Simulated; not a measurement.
Q: Calculated with a radial shooting solver on a logarithmic mesh with Libxc functionals: scalar-relativistic Kohn-Sham, LDA (Slater exchange, Perdew-Wang correlation), spin-polarised, spherical densities, finite nucleus; open shells are filled with parallel spins first (spin-orbit coupling, left out, can overturn this in heavy ions); Fermi nuclear charge, rms radius of each element as measured or else 0.836 A^(1/3) + 0.57 fm. Response by self-consistent Sternheimer equations with the Hartree and adiabatic LDA kernel, the relativistic mass of each level held fixed and spin-orbit coupling left out. For heavy and open-shell atoms this level of theory can miss by tens of per cent. Rank Al2+, Pa, Hg3+, Au+, In+, Rh2+, F2+, Cu (NIST ground configurations) by static dipole polarisability, largest first.

A: Pa 153.7, Cu 39.11, In+ 22.77, Au+ 14.24, Al2+ 12.49, Rh2+ 7.723, Hg3+ 5.742, F2+ 1.227 bohr^3.

Cost: 8 timed runs behind this needed 0.17 to 1.9 s of wall time each (median 0.86 s), on one thread (processor not recorded).
